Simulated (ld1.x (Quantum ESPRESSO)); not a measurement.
**vanadium: excitation energies, all-electron against ultrasoft**

```
Element                 : vanadium
Generator               : ld1.x (Quantum ESPRESSO) 7.5
Type                    : ultrasoft
Functional              : LDA (PZ)
Relativity              : scalar-relativistic
Frozen core             : [Ar]
Valence charge          : 5
Reference configuration : 3d3 4s0 4p0 (charge +2)
Partial waves           : 4s (bound, empty): rcut 2.05, rcutus 2.20 bohr; 4s channel at -1 Ry: rcut 2.05, rcutus 2.20 bohr; 4p (bound, empty): rcut 2.70, rcutus 3.40 bohr; 4p channel at -0.4 Ry: rcut 2.70, rcutus 3.40 bohr; 3d (bound): rcut 1.35, rcutus 1.85 bohr; 3d channel at 3.35 Ry: rcut 1.35, rcutus 1.85 bohr
Local potential         : all-electron potential smoothed inside 2.00 bohr (lloc = -2)
Core correction         : a·sin(br)/r model core inside 1.25 bohr
Augmentation charge     : PSQ, radius 1.35 bohr
```

Energies are relative to the spin-unpolarised reference configuration 3d3 4s0 4p0; without spin polarisation the order of configurations can differ from experiment. Not all tests gave a result: test run stopped at test 5 of 9 (negative rho), 1 before it not solved. Left out of the table: 3d3 4s2 4p0 (solver errors, printed error -169 eV). The frozen-core shift is the all-electron ΔE with the core orbitals held at their reference shape minus the fully relaxed ΔE.

| valence configuration | charge | ΔE all-electron (eV) | error AE − PS (meV) | frozen-core shift (meV) |
| --- | --- | --- | --- | --- |
| 3d3 4s1 4p0 | +1 | -14.545 | +1111 | +4.1 |
| 3d2 4s0 4p0 | +3 | 29.158 | -439 | +474 |
| 3d4 4s0 4p0 | +1 | -15.108 | -152 | +150 |

These tests converged, but a pseudo level misses the all-electron one widely, so the file describes the atom poorly there or has found another state: 3d3 4s1 4p0: 3d by 3.0 eV.

Note: ghost state, extra bound levels that the all-electron valence spectrum of the same l lacks: s at -22.8 eV. A true bound ghost makes a file unfit for plane-wave use.

The calculation behind this took 2.3 s on one thread (processor not recorded).
